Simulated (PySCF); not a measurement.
Dipole moment and polarisability of `CCn1nccn1`

C₄H₇N₃.
SMILES with atom numbers: `[CH3:1][CH2:2][n:3]1[n:4][cH:5][cH:6][n:7]1` (hydrogens: H8, H9, H10 on C1; H11, H12 on C2; H13 on C5; H14 on C6)

Cartesian coordinates in Å at the GFN2-xTB level; atoms count from 1:
```xyz
14
C4H7N3 angstrom
C     -2.030    0.144   -0.489
C     -1.058   -0.537    0.470
N      0.298   -0.204    0.142
N      1.009   -0.902   -0.708
C      2.170   -0.266   -0.777
C      2.103    0.839    0.074
N      0.903    0.847    0.637
H     -3.052   -0.115   -0.229
H     -1.915    1.224   -0.431
H     -1.834   -0.176   -1.509
H     -1.239   -0.207    1.495
H     -1.155   -1.623    0.404
H      2.967   -0.613   -1.399
H      2.834    1.588    0.293
```

Level: PBE0/def2-SVPD (PySCF), static field, nuclei fixed, core orbitals frozen in the response. The polarisability tensor in these axes (au):

```
x   82.98  5.35 -5.47
y    5.35 59.64  5.68
z   -5.47  5.68 55.88
```

Problem. Give the principal values, the mean and the anisotropy Δα = √{½[(α1 − α2)² + (α2 − α3)² + (α1 − α3)²]}.

Solution. Principal values 50.03, 63.69 and 84.77 au; mean 66.16 au = 9.80 Å³ = 10.91 × 10⁻⁴⁰ C²·m²/J; Δα = 30.31 au (46 % of the mean).

Problem. What is the dipole moment, and where does it point?

Solution. (-0.63, -0.03, -0.01) D, 0.63 D in size, pointing from the negative to the positive side. Measured along this direction, the outermost atoms are H13 and H14 at the negative end and H8 at the positive end.

Problem. What depolarisation ratio follows for Rayleigh scattering of linearly polarised light, taking the static tensor?

Solution. ρ = 3Δα²/(45ᾱ² + 4Δα²) = 2756.4/(196998 + 3675.3) = 0.0137.

Problem. Along which axes do the principal values lie, and how far do the nuclei extend along each?

Solution. Largest value along (0.97, 0.17, -0.15), where the nuclei span 5.95 Å; middle along (-0.05, 0.79, 0.61), 2.78 Å; least along (0.22, -0.59, 0.78), 2.49 Å. The response follows the extents in order.

Problem. Find the Langevin capture rate constant for NH4+ (18.034 u) meeting this molecule (97.064 u), k = 2.342 × 10⁻⁹ cm³/s × √(α in Å³ / reduced mass in u).

Solution. The reduced mass is 15.21 u, so k = 1.88 × 10⁻⁹ cm³/s. The formula leaves out the permanent dipole, which adds to the capture rate.

Problem. Orientational against electronic polarisability at 298 K (dilute gas, rigid molecules)?

Solution. In Gaussian units μ²/3kT = 3.18 Å³ against 9.80 Å³, a ratio of 0.32; the Debye molar polarisation (4π/3)N_A(α + μ²/3kT) is 32.8 cm³/mol, leaving out the vibrational part.

Problem. What would n − 1 = 2πNα be for an ideal gas of these molecules at 500 K and 1 atm, electronic part alone?

Solution. N = p/kT = 1.4678 × 10¹⁹ cm⁻³, so n − 1 = 2π × N × 9.80 × 10⁻²⁴ cm³ = 904 × 10⁻⁶ at long wavelengths.

Geometry: GFN2-xTB, one conformer, isolated molecule.

The run behind these numbers computed excited states as well. The run took about 70 s of CPU time (one thread, shared machine).
